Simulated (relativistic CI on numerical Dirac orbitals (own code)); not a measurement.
# Energy levels of Bk IV

These numbers are calculated, not measured: Dirac-Coulomb-Breit CI, orbitals from a KLI potential per configuration, model QED (radiative potential, 1s self-energy scaled to tabulated hydrogen-like ionisation energies), valence Slater integrals scaled by 0.8 (own radial code, finite nucleus).

Configuration list (outside the closed core [Rn]): 5f⁸.

The lowest level is 5f⁸ ⁷F6, with 72 % of that term; Hund's rules for 5f⁸ give ⁷F with J = 6, in agreement.

```tsv
No.	Configuration	Term	J	E (cm⁻¹)	%	Next component (%)	Landé g	Lifetime (s)
1	5f⁸	⁷F	6	0.0	72	22 ⁵G	1.443	
2	5f⁸	⁷F	4	4211.5	48	28 ⁵D	1.435	8.11e+04
3	5f⁸	⁷F	5	4879.5	81	12 ⁵G	1.458	2.02e-01
4	5f⁸	⁷F	3	7448.8	69	18 ⁵D	1.456	3.61e-01
5	5f⁸	⁷F	2	7890.3	60	22 ⁵D	1.452	1.03e+02
6	5f⁸	⁷F	1	9470.3	71	22 ⁵D	1.462	1.72e+00
7	5f⁸	⁷F	0	9699.1	69	24 ⁵D		3.33e+02
8	5f⁸	³H	6	14888.2	20	14 ³K	1.104	3.05e-02
9	5f⁸	⁷F	4	15305.9	43	31 ⁵D	1.408	2.27e-02
10	5f⁸	⁵L	10	18847.7	65	26 ³M	1.156	
11	5f⁸	⁵D	4	19003.7	23	21 ⁵G	1.082	3.27e-02
12	5f⁸	⁵H	7	19909.9	23	23 ⁵L	1.095	1.78e-01
13	5f⁸	⁵H	5	20470.6	31	25 ⁵G	1.130	3.14e-02
14	5f⁸	³P	2	20886.3	40	27 ⁷F	1.394	1.64e-02
15	5f⁸	⁵G	3	21697.9	43	20 ⁵H	0.884	4.19e-02
16	5f⁸	⁵L	8	21732.8	43	20 ³K	1.093	6.26e+00
17	5f⁸	⁵L	9	21992.1	66	15 ⁵K	1.127	1.07e+00
18	5f⁸	⁵L	6	22417.2	36	21 ³K	0.976	3.24e-02
19	5f⁸	⁵G	2	23485.6	68	23 ³F	0.496	7.13e-02
20	5f⁸	⁵F	5	25136.2	34	24 ⁵G	1.244	2.23e-02
21	5f⁸	⁵I	6	25304.3	26	24 ³H	1.135	5.22e-02
22	5f⁸	⁵L	7	25545.5	38	34 ⁵H	1.092	1.19e-01
23	5f⁸	³P	0	25732.7	38	35 ¹S		1.45e-02
24	5f⁸	⁵D	3	26121.1	46	18 ⁵F	1.360	1.71e-02
25	5f⁸	⁵F	4	26825.6	37	20 ⁵G	1.221	7.35e-02
26	5f⁸	³H	5	26847.2	24	20 ³G	1.139	3.03e-02
27	5f⁸	³I	7	27735.6	28	26 ⁵I	1.132	
28	5f⁸	⁵I	8	28231.3	46	36 ⁵L	1.149	
29	5f⁸	⁵I	4	28996.7	41	26 ⁵G	0.850	
30	5f⁸	⁵F	1	29350.5	37	23 ³D	0.734
```

Energies count from the lowest computed level; lifetimes are radiative, by E1, M1, E2, M2 decay to levels of this space only; some are left blank where a channel outside the calculation adds to the decay or the decay crosses a small, uncertain gap.

The mean weight of the leading LS term, summed over parents, in these 30 levels is 46 %, and that of the leading jj configuration (from the same eigenvectors) 54 %.

One configuration and one scale for all Slater integrals: terms of lower spin can come out thousands of cm⁻¹ low, and their order can be wrong.

LS names give the leading component of a level, which can be under half, so a name can repeat, a term be missing and a line seem to break the LS rules.

Time and hardware: the run behind this took 0.62 s on one thread (processor not recorded).
